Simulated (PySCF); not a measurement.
# A fit for the ¹⁵N shielding

GIAO PBE0/pcSseg-1 on GFN2-xTB geometries (PySCF 2.14.0 with density-fitted response routines, gas phase, non-relativistic):

```tsv
SMILES	HOMO–LUMO gap (eV)	σ(N) (ppm)
CNc1ccoc1C	6.03	213.5
CNc1ccsc1C	5.42	200.0
CNc1c(F)csc1C	5.54	199.9
CNc1ccsc1	5.46	198.4
CNc1ccsc1SC	5.14	193.7
CNc1ccsc1[SiH3]	5.27	192.8
CCc1sccc1NC	5.41	200.9
CNc1cc(OC)sc1C	5.60	198.8
CNc1ccsc1C=O	4.45	174.3
Cc1sccc1N[SiH3]	5.56	216.4
```

**Question.** Fit σ(N) as a line in the HOMO–LUMO gap. How well does it hold?

**Answer.** σ = 61.1 + 25.6 x, with x in eV; correlation +0.90, rms deviation 4.8 ppm, largest 13.1 ppm at `Cc1sccc1N[SiH3]`. A larger gap weakens the paramagnetic term, which raises σ.

**Question.** A further member, `Cc1sccc1N`, has x = 5.64. What does the line predict, and what does the calculation give?

**Answer.** The line gives 205.5 ppm; the calculation 202.6 ppm, a difference of -2.9 ppm, within the usual scatter of the fit.

Timing: 11 timed runs behind this (PBE0/pcSseg-1 NMR shielding; inputs of 14 to 21 atoms) took 18 to 53 s of wall time each (median 43 s), on one thread of Arm Neoverse V1 or Arm Neoverse V2. The hosts were shared, so the times are rough.
